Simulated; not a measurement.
SiF2Me2 (C2H6F2Si), 11 atoms. Hardware: 4 threads of Intel Xeon on a shared host.

Correlated methods freeze 9 core orbitals.

(1) How many basis functions does each of these runs have, and roughly what does it cost? PBE0-D4/def2-TZVP, charge 1 doublet at the geometry of the charge 0 singlet, energy, from earlier orbitals; r2SCANh-D4/def2-TZVP, charge 0 singlet, energy, from earlier orbitals; PBE0-D4/def2-SVP, charge 1 doublet at the geometry of the charge 0 singlet, energy with a search over starts; B3LYP-D4/def2-TZVP, charge 0 singlet, energy, from earlier orbitals; PBE0-D4/def2-TZVPD, charge 0 singlet, energy, from earlier orbitals; HF/6-31G, charge 0 singlet, energy; BLYP-D4/def2-TZVP, charge 0 singlet, energy, from earlier orbitals; r2SCAN0-D4/def2-TZVP, charge 0 singlet, energy, from earlier orbitals; PBE-D4/def2-TZVPD, charge -1 doublet at the geometry of the charge 0 singlet, energy, from earlier orbitals; HF/STO-3G, charge 0 singlet, energy; r2SCAN-D4/def2-TZVP, charge 0 singlet, energy, from earlier orbitals; RPA@PBE/def2-TZVP, charge 0 singlet, energy, from earlier orbitals.

Results:

(1) Other jobs shared the machine, so times can vary by a factor of up to 3. A dash marks memory too small to be measured apart from the calling script's.

```json
{"run": "HF/STO-3G, charge 0 singlet, energy", "functions": "35", "fitting or Cholesky vectors": "461", "wall time": "0.77 s", "peak host memory (GiB)": "–"}
{"run": "HF/6-31G, charge 0 singlet, energy", "functions": "61", "fitting or Cholesky vectors": "736", "wall time": "1.4 s", "peak host memory (GiB)": "–"}
{"run": "BLYP-D4/def2-TZVP, charge 0 singlet, energy, from earlier orbitals", "functions": "197", "fitting or Cholesky vectors": "1188", "wall time": "4.3 s", "peak host memory (GiB)": "–"}
{"run": "B3LYP-D4/def2-TZVP, charge 0 singlet, energy, from earlier orbitals", "functions": "197", "fitting or Cholesky vectors": "1197", "wall time": "5 s", "peak host memory (GiB)": "–"}
{"run": "r2SCAN-D4/def2-TZVP, charge 0 singlet, energy, from earlier orbitals", "functions": "197", "fitting or Cholesky vectors": "1188", "wall time": "5.5 s", "peak host memory (GiB)": "–"}
{"run": "PBE0-D4/def2-SVP, charge 1 doublet at the geometry of the charge 0 singlet, energy with a search over starts", "functions": "104", "fitting or Cholesky vectors": "1026", "wall time": "5.5 s", "peak host memory (GiB)": "–"}
{"run": "r2SCAN0-D4/def2-TZVP, charge 0 singlet, energy, from earlier orbitals", "functions": "197", "fitting or Cholesky vectors": "1204", "wall time": "7 s", "peak host memory (GiB)": "–"}
{"run": "r2SCANh-D4/def2-TZVP, charge 0 singlet, energy, from earlier orbitals", "functions": "197", "fitting or Cholesky vectors": "1188", "wall time": "7 s", "peak host memory (GiB)": "–"}
{"run": "PBE0-D4/def2-TZVPD, charge 0 singlet, energy, from earlier orbitals", "functions": "251", "fitting or Cholesky vectors": "1344", "wall time": "9.5 s", "peak host memory (GiB)": "0.64"}
{"run": "PBE0-D4/def2-TZVP, charge 1 doublet at the geometry of the charge 0 singlet, energy, from earlier orbitals", "functions": "197", "fitting or Cholesky vectors": "1204", "wall time": "10 s", "peak host memory (GiB)": "0.56"}
{"run": "PBE-D4/def2-TZVPD, charge -1 doublet at the geometry of the charge 0 singlet, energy, from earlier orbitals", "functions": "251", "fitting or Cholesky vectors": "1323", "wall time": "13 s", "peak host memory (GiB)": "–"}
{"run": "RPA@PBE/def2-TZVP, charge 0 singlet, energy, from earlier orbitals", "functions": "197", "fitting or Cholesky vectors": "1324", "wall time": "14 s", "peak host memory (GiB)": "–"}
```
